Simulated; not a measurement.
Computed with an electronic-structure code on PBE0-D4/def2-TZVP structures; ΔE is electronic, products minus reactants. CCSD(T)/CBS is the MP2 limit (def2-TZVPP, def2-QZVPP) plus CCSD(T) − MP2 in def2-TZVPP, frozen cores. This one scheme is used for every species. Functionals use def2-TZVPP. B3LYP here is the variant with VWN-RPA as its local correlation; programs differ in this. Each species was taken in one conformer, which may not be the lowest.

Reaction (formal exchange of groups at a C–C bond): `COC(=O)CC#N` + `[CH3][AlH2]` → `N#C[CH2][AlH2]` + `COC(C)=O`

`COC(=O)CC#N`:

Cartesian coordinates in Å:
```
C -0.482 0.565 1.907
O 0.065 -0.084 0.758
C -0.347 0.384 -0.410
O -1.124 1.284 -0.562
C 0.266 -0.355 -1.587
C 1.257 -1.363 -1.263
N 2.047 -2.165 -1.033
H -1.568 0.466 1.916
H -0.042 0.062 2.764
H -0.220 1.624 1.904
H 0.704 0.395 -2.249
H -0.556 -0.815 -2.143
```

`[CH3][AlH2]`:

Cartesian coordinates in Å:
```
C 0.885 0.100 -0.087
Al -1.039 -0.137 0.129
H 1.406 -0.844 -0.270
H 1.081 0.741 -0.956
H 1.346 0.590 0.774
H -1.793 -1.341 -0.585
H -1.887 0.891 0.996
```

`N#C[CH2][AlH2]`:

Cartesian coordinates in Å:
```
N 2.382 0.286 -0.104
C 1.289 0.360 -0.469
C -0.118 0.371 -0.770
Al -0.768 -0.518 0.889
H -0.322 -0.199 -1.678
H -0.478 1.395 -0.885
H -1.114 0.397 2.128
H -0.871 -2.093 0.888
```

`COC(C)=O`:

Cartesian coordinates in Å:
```
C 0.759 -0.432 -1.626
O 0.702 -0.166 -0.228
C -0.515 0.138 0.247
C -0.468 0.397 1.721
O -1.498 0.188 -0.442
H 0.123 -1.280 -1.883
H 0.429 0.438 -2.196
H 1.801 -0.657 -1.844
H -0.094 -0.487 2.241
H -1.464 0.647 2.077
H 0.223 1.215 1.932
```

```csv
level,ΔE (kJ/mol),difference from CCSD(T)/CBS
LDA (SPW92),-28.8,-1.3
PBE-D4,-28.9,-1.4
revPBE-D4,-28.9,-1.4
B2PLYP,-27.9,-0.4
PBE-QIDH,-29.3,-1.8
B3LYP,-28.9,-1.4
RPA@PBE/def2-TZVPP,-25.1,2.4
CCSD/def2-TZVPP,-26.4,1.1
CCSD(T)/def2-TZVPP,-26.3,1.2
MP2/def2-QZVPP,-27.9,-0.4
CCSD(T)/CBS,-27.5,0
```

Largest T1 diagnostic among the species: 0.015.

Leaving LDA and LC-ωPBE aside and taking each functional with its dispersion term where it has one, the values, not all of them listed here, spread over 4.5 kJ/mol, from r2SCAN0-D4 to B97M-V. At CCSD(T), def2-SVP lies +5.4 kJ/mol from the extrapolated value and def2-TZVPP +1.2 kJ/mol.

CCSD(T)/CBS has its own doubt, a few kJ/mol and more with outer-core shells, so smaller differences from it don't rank the levels.

Wall times of runs on species here (7 to 12 atoms): revPBE-D4/def2-TZVPP single point (4 runs), 1.4 to 9 s each on 2 to 4 threads, plus one NVIDIA H100 GPU for one of the runs; r2SCAN0-D4/def2-TZVPP single point (4 runs), 2 to 16 s each on 2 to 4 threads, plus one NVIDIA H100 GPU for one of the runs; MP2/def2-QZVPP single point (3 runs), 12 to 22 s each on 2 to 4 threads, plus one NVIDIA H100 GPU for one of the runs; CCSD(T)/def2-QZVPP single point, 6.2 min on 2 threads. They ran on various AMD EPYC and Arm Neoverse processors (where recorded). Some hosts and some GPUs were shared with other jobs. The program was a development build.
